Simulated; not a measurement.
Kinetic energies: the exact non-interacting value of the Kohn-Sham orbitals and orbital-free approximations, in hartree. Species: Se4+ [Ar] 3d10 4s2; Lr+ [Rn] 5f14 7s2; Ar [Ar]. Method: non-relativistic Kohn-Sham, PBE, spin-polarised, spherical densities, point nucleus; computed with a radial shooting solver on a logarithmic mesh with Libxc functionals. Every spin shell is full or empty, so the densities are truly spherical. Functionals are evaluated on that one density, not self-consistently.

\begin{tabular}{lrrr}
functional & Se4+ & Lr+ & Ar \\ \hline
exact & 2395.98 & 33556.7 & 526.733 \\
Thomas-Fermi & 2251.5 & 32133 & 489.61 \\
von Weizsacker & 1135.8 & 10907 & 307.82 \\
TF + vW & 3387.4 & 43040 & 797.43 \\
TF + vW/9 & 2377.7 & 33345 & 523.81 \\
Thakkar & 2384.1 & 33276 & 526.24 \\
Pearson & 2368.7 & 33303 & 519.26 \\
LKT & 2931.7 & 38416 & 680.11 \\
DePristo-Kress & 2393.4 & 33492 & 527.20 \\
Ernzerhof & 2386.4 & 33406 & 526.78 \\
\end{tabular}

Time and hardware: 3 timed runs behind this needed 0.13 to 0.37 s of wall time each, on one thread (processor not recorded).
